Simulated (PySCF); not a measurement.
Precursor series Zn OH-N(CH3)2. All species are isolated molecules in the gas phase. One relaxed conformer stands for each flexible species; it need not be the lowest.

The numbers are results of PBE-D3(BJ)/def2-TZVP // BP86-D3(BJ)/def2-SVP run with PySCF 2.14.0, not measurements. 

```json
[
 {"species": "0 of 2 OH replaced by N(CH3)2", "HOMO–LUMO gap (eV)": "4.71", "charge on the central atom (meta-Löwdin) (e)": "1.23"},
 {"species": "1 of 2 OH replaced by N(CH3)2 ([Zn(OH)(N(CH3)2)])", "HOMO–LUMO gap (eV)": "3.10", "charge on the central atom (meta-Löwdin) (e)": "1.14"},
 {"species": "2 of 2 OH replaced by N(CH3)2 ([Zn(N(CH3)2)2])", "HOMO–LUMO gap (eV)": "3.41", "charge on the central atom (meta-Löwdin) (e)": "1.08"}
]
```
